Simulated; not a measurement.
Task: The mean radii <r> (bohr) of the occupied orbitals of an atom or ion are listed with their occupations. All-electron calculation, Dirac Kohn-Sham, LDA (Slater exchange, Perdew-Wang correlation), spin-unpolarised, spherical densities, finite nucleus; Fermi nuclear charge, rms radius of each element as measured or else 0.836 A^(1/3) + 0.57 fm. Program: a radial shooting solver on a logarithmic mesh with Libxc functionals.

orbital  occ.      <r>
1s1/2       2  0.01345
2s1/2       2  0.05565
2p1/2       2  0.04496
2p3/2       4  0.05532
3s1/2       2   0.1449
3p1/2       2   0.1360
3p3/2       4   0.1546
3d3/2       4   0.1332
3d5/2       6   0.1387
4s1/2       2   0.3148
4p1/2       2   0.3127
4p3/2       4   0.3496
4d3/2       4   0.3458
4d5/2       6   0.3568
4f5/2       6   0.3449
4f7/2       8   0.3503
5s1/2       2   0.6535
5p1/2       2   0.6785
5p3/2       4   0.7583
5d3/2       4   0.8469
5d5/2       6   0.8751
6s1/2       2    1.441
6p1/2       2    1.611
6p3/2       4    1.860
5f5/2       4    1.404
7s1/2       2    3.993
6d3/2       1    3.132

Name the element and its charge. Open shells, if any, fill j = l - 1/2 first.

Result: Z = 93, neptunium, charge 0: Np in [Rn] 5f4 6d1 7s2. The 1s radius gives Z: for a bare nucleus <r> = (2 gamma + 1)/(2Z) with gamma = sqrt(1 - (Z/c)^2), 0.01327 bohr for Z = 93, and screening makes it slightly larger (0.01345 here). The occupations add up to 93, and the charge is Z minus that.

The calculation behind this needed 0.18 s of wall time on one thread (processor not recorded).
